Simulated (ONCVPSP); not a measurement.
**polonium, ONCV: configuration errors across variants**

```
Element                 : polonium
Generator               : ONCVPSP 4.0.1
Type                    : optimised norm-conserving Vanderbilt (ONCV)
Functional              : PBEsol
Relativity              : scalar-relativistic
Frozen core             : [Xe] 4f14
Valence charge          : 16
Reference configuration : 5d10 6s1 6p5
Partial waves           : 6s: rc 1.75 bohr, ncon 4, nbas 8, qcut 2.9 1/bohr, 3 projectors, debl 3 Ha; 6p: rc 2.25 bohr, ncon 5, nbas 9, qcut 4 1/bohr, 2 projectors, debl 2.5 Ha; 5d: rc 1.45 bohr, ncon 4, nbas 9, qcut 13.2 1/bohr, 2 projectors, debl 0.4 Ha
Local potential         : polynomial inside 1.30 bohr (lpopt 5, dvloc0 6 Ha)
Core correction         : Teter function, fcfact 2.5, rcfact 1
```

In the d channel the program set the typed energies aside and used -1.278, 0.250 Ha.

All-electron excitation energies from the reference (eV): (1) 5d10 6s2 6p4 -11.492; (2) 5d10 6s2 6p3 -2.244; (3) 5d10 6s2 6p2 14.806; (4) 5d10 6s2 6p1 40.373.

2 further variants failed, have other tests or another functional or relativity, and are left out.

A true bound ghost makes a file unfit for plane-wave use even where its test errors are small: the radial tests pick states by their node count and pass the ghost by.

Errors AE − PS in meV (a dash: test not solved or not reliable):

```csv
change,(1),(2),(3),(4),bound ghosts,GHOST(+) flags above zero
base,-2.9,-12,-28,-50,s,"s, p"
p: nbas 10,-2.7,-12,-27,-50,s,"s, p"
"core correction Teter function, fcfact 4.3, rcfact 1",-2.9,-12,-28,-50,s,"s, p"
"local potential polynomial inside 1.30 bohr (lpopt 5, dvloc0 9 Ha)",-2.9,-12,-28,-51,s,"s, p"
p: qcut 2.9,-0.4,-8.4,-23,-43,s,"s, p"
```

Task: Give the same row for: core correction Teter function, fcfact 2.5, rcfact 1.2.

Result: -2.8, -12, -28, -51; bound ghosts: s; GHOST(+) flags above zero: s, p.

Run times: 6 timed runs behind this took 4.5 to 4.8 s of wall time each (median 4.6 s), on one thread (processor not recorded).
